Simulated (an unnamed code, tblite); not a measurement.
Cost and result up the ladder for `c1c[se]c(-c2ccc(-c3ccc(-c4ccc(-c5ccc[se]5)[se]4)[se]3)[se]2)c1` (37 atoms). The state is a singlet with charge 0. Geometry: PBE-D4/def2-SVP.

Cartesian coordinates in Å:
```
C 4.118 -6.787 -4.472
C 2.961 -7.017 -5.189
Se 1.603 -5.835 -4.692
C 2.816 -5.067 -3.452
C 2.453 -3.966 -2.594
C 3.253 -3.317 -1.654
C 2.641 -2.259 -0.943
C 1.311 -1.987 -1.264
C 0.435 -0.990 -0.723
C -0.896 -0.716 -1.044
C -1.503 0.343 -0.331
C -0.701 0.990 0.610
C -1.025 2.084 1.478
C -0.218 2.726 2.418
C -0.820 3.787 3.134
C -2.148 4.066 2.817
C -3.019 5.072 3.367
C -4.347 5.350 3.055
C -4.944 6.421 3.782
C -4.116 7.036 4.698
Se -2.414 6.263 4.717
Se -2.750 2.879 1.464
Se 1.027 0.203 0.631
Se 0.726 -3.186 -2.616
C 4.042 -5.726 -3.524
H 5.030 -7.383 -4.623
H 2.786 -7.773 -5.964
H 4.298 -3.614 -1.481
H 3.178 -1.677 -0.178
H -1.435 -1.295 -1.809
H -2.548 0.644 -0.503
H 0.826 2.421 2.587
H -0.277 4.363 3.899
H -4.895 4.775 2.293
H -5.986 6.737 3.626
H -4.354 7.873 5.366
H 4.892 -5.440 -2.888
```

The unnamed code on 2 threads of AMD EPYC 7R13 on a shared host and a share (18 GiB) of an NVIDIA H100 80GB HBM3; xTB runs through tblite. Times are rough, summed over both states, and most runs start from the orbitals of an earlier one. PBE0-D4/def2-TZVP serves as the yardstick here, not as an exact answer. The other state is a doublet.

The xTB rows come from tblite. Single mean-field runs in def2-TZVP are fitted with def2-universal-jkfit.

Raw xTB energies of ions are shifted by several eV.

```
                          level  functions  wall time  vertical IE (eV)  difference from PBE0-D4/def2-TZVP (eV)
                       GFN2-xTB        137          -             11.11                                    4.92
                       GFN1-xTB        149          -             11.53                                    5.34
BLYP-D4/def2-TZVP (with forces)        932       19 s              5.83                                   -0.37
 PBE-D4/def2-TZVP (with forces)        932       20 s              5.99                                   -0.20
              PBE0-D4/def2-TZVP        932       39 s              6.19                                    0.00
```
